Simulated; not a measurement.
The table gives one normalised radial function P(r) = r R(r) (large component) of Cf+ in [Rn] 5f10 7p1 (r in bohr). Method: Dirac Kohn-Sham, PBE, spin-unpolarised, spherical densities, point nucleus; open shells are shared between the two j in proportion to 2j + 1; computed with a radial shooting solver on a logarithmic mesh with Libxc functionals.

| r | P |
|---|---|
| 0.0009876 | 0.0159 |
| 0.001622 | 0.0243 |
| 0.002663 | 0.0383 |
| 0.004338 | 0.0611 |
| 0.007124 | 0.0976 |
| 0.0117 | 0.1471 |
| 0.01906 | 0.1867 |
| 0.0313 | 0.1488 |
| 0.05139 | -0.0485 |
| 0.08372 | -0.2558 |
| 0.1375 | -0.0142 |
| 0.2258 | 0.3595 |
| 0.3678 | -0.2292 |
| 0.6039 | -0.3629 |
| 0.9918 | 0.7524 |
| 1.616 | 0.8527 |
| 2.653 | 0.2511 |
| 4.357 | 0.0191 |
| 7.097 | 0.0002 |
| 11.65 | 0.0000 |

Which n and l does it have? It may be an empty orbital.

Answer. n = 6, l = 1: the number of nodes gives n - l - 1 = 4, the rise at small r points to l (for j = l - 1/2 the large component starts as r^gamma with gamma = sqrt(l^2 - (Z/c)^2) = 0.70 and the r^(l+1) term takes over further out; the orbital of l - 1 with the same j starts with the same power, but with a larger coefficient, and does not steepen), and the extent must fit the shell. The curve is that of 6p1/2; the two j differ most near the nucleus, where j = l - 1/2 has the larger amplitude, and in heavy atoms j = l - 1/2 is also the more compact. 6p1/2: eigenvalue -42.421 eV, 4 radial nodes at r = 0.0468, 0.139, 0.322, 0.718 bohr, <r> = 1.46 bohr, 90 % of the charge inside 2.11 bohr.

The calculation behind this took 0.33 s (wall time) on one thread (processor not recorded).
